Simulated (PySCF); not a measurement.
Finite-field polarisability of S²⁺ (sulfur, charge +2)

[Ne] 3s2 3p2, high-spin 3P determinant. Calculation: PySCF 2.14, in dyall-av3z; the spin-free X2C one-electron Hamiltonian (Gaussian nucleus). Frozen: [Ne]. Energy changes in a uniform field (μhartree):

```csv
axis,F (au),HF,MP2,CCSD,CCSD(T)
x,0.0051,-99.446,-95.386,-95.057,-94.984
x,0.0102,-397.797,-381.575,-380.259,-379.967
y,0.0052,-98.697,-95.603,-94.690,-94.596
y,0.0104,-394.838,-382.469,-378.811,-378.436
```

By symmetry the remaining axis equals y.

(1) Derive α along x at CCSD(T) from the two fields.

(2) And the mean polarisability at each level?

Answers

(1) With ΔE = −αF²/2 − γF⁴/24, α = −(16 ΔE(F) − ΔE(2F))/(6F²) = 7.303 bohr³.

(2) The components xx, yy, zz at CCSD(T) are 7.303, 6.996, 6.996, the third axis being equal by symmetry to one of the two computed. Means: HF 7.415, MP2 7.159, CCSD 7.105, CCSD(T) 7.099 bohr³.
